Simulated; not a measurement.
Values are calculated unless marked as measured or tabulated.
U I, 92 electrons, occupied as [Rn] 5f3 7s2 7f1 (not the ground configuration).

Code: a radial shooting solver on a logarithmic mesh with Libxc functionals. Model: scalar-relativistic Kohn-Sham, PBE, spin-polarised, spherical densities, finite nucleus; open shells are filled with parallel spins first (spin-orbit coupling, left out, can overturn this in heavy ions); Fermi nuclear charge, rms radius 5.8571 fm.

Energy parts (eV):
total: -760864.82
kinetic: 893533.97
electron-nucleus: -1924313.74
Hartree: 282744.47
exchange-correlation: -12829.53

Orbitals (lengths in bohr, moments of r in powers of bohr; r(90%) holds 90 % of the orbital's charge):
| orbital | occ. | eigenvalue (eV) | <1/r> | <r> | r(90%) | <r^4> |
|---|---|---|---|---|---|---|
| 1s up | 1 | -115925.5 | 122.5 | 0.01366 | 0.0253 | 1.961e-07 |
| 1s down | 1 | -115925.6 | 122.5 | 0.01366 | 0.0253 | 1.961e-07 |
| 2s up | 1 | -21683.07 | 28.89 | 0.05733 | 0.0896 | 0.00002685 |
| 2s down | 1 | -21683.06 | 28.89 | 0.05733 | 0.0896 | 0.00002685 |
| 2p up | 3 | -18029.52 | 24.15 | 0.05340 | 0.0874 | 0.00002441 |
| 2p down | 3 | -18029.52 | 24.15 | 0.05340 | 0.0874 | 0.00002441 |
| 3s up | 1 | -5479.612 | 10.65 | 0.1479 | 0.217 | 0.0009469 |
| 3s down | 1 | -5479.354 | 10.66 | 0.1479 | 0.217 | 0.0009469 |
| 3p up | 3 | -4464.659 | 9.319 | 0.1521 | 0.228 | 0.001128 |
| 3p down | 3 | -4464.391 | 9.320 | 0.1521 | 0.228 | 0.001128 |
| 3d up | 5 | -3580.565 | 8.647 | 0.1383 | 0.214 | 0.0008712 |
| 3d down | 5 | -3580.358 | 8.647 | 0.1383 | 0.214 | 0.0008711 |
| 4s up | 1 | -1400.757 | 4.649 | 0.3203 | 0.458 | 0.01915 |
| 4s down | 1 | -1400.587 | 4.649 | 0.3203 | 0.458 | 0.01915 |
| 4p up | 3 | -1068.964 | 4.093 | 0.3449 | 0.498 | 0.02658 |
| 4p down | 3 | -1068.823 | 4.092 | 0.3449 | 0.498 | 0.02657 |
| 4d up | 5 | -733.9167 | 3.697 | 0.3580 | 0.529 | 0.03346 |
| 4d down | 5 | -733.7646 | 3.697 | 0.3580 | 0.529 | 0.03344 |
| 4f up | 7 | -378.8245 | 3.353 | 0.3546 | 0.550 | 0.03876 |
| 4f down | 7 | -378.5778 | 3.353 | 0.3546 | 0.549 | 0.03868 |
| 5s up | 1 | -316.0661 | 2.093 | 0.6679 | 0.942 | 0.3481 |
| 5s down | 1 | -315.1989 | 2.096 | 0.6670 | 0.941 | 0.3460 |
| 5p up | 3 | -213.7037 | 1.805 | 0.7520 | 1.07 | 0.5749 |
| 5p down | 3 | -212.5221 | 1.810 | 0.7506 | 1.07 | 0.5706 |
| 5d up | 5 | -105.6545 | 1.495 | 0.8844 | 1.29 | 1.193 |
| 5d down | 5 | -104.1210 | 1.499 | 0.8824 | 1.28 | 1.185 |
| 5f up | 3 | -10.0221 | 0.9258 | 1.444 | 2.34 | 14.73 |
| 6s up | 1 | -54.5860 | 0.8974 | 1.467 | 2.08 | 8.250 |
| 6s down | 1 | -52.8719 | 0.8926 | 1.474 | 2.09 | 8.445 |
| 6p up | 3 | -29.7904 | 0.7176 | 1.799 | 2.59 | 19.62 |
| 6p down | 3 | -28.4474 | 0.7093 | 1.817 | 2.62 | 20.61 |
| 7s up | 1 | -8.7251 | 0.3405 | 3.685 | 5.29 | 338.8 |
| 7s down | 1 | -8.4013 | 0.3352 | 3.735 | 5.35 | 355.4 |
| 7f up | 1 | -0.4011 | 0.05090 | 26.93 | 37.8 | 945500 |

The highest occupied level is 7f up at -0.401 eV. The density falls to 0.001 e/bohr^3 at r = 5.00 bohr. The spin density at the nucleus is -0.88 e/bohr^3 (1s 0.04, 2s -0.66, 3s -5.86, 4s 5.78, 5s -26.87, 6s 18.71, 7s 7.97).

Empty levels of this run are not shown, since the potential may be unsettled where no density lies.

The run behind this needed 0.69 s of wall time on one thread (processor not recorded).
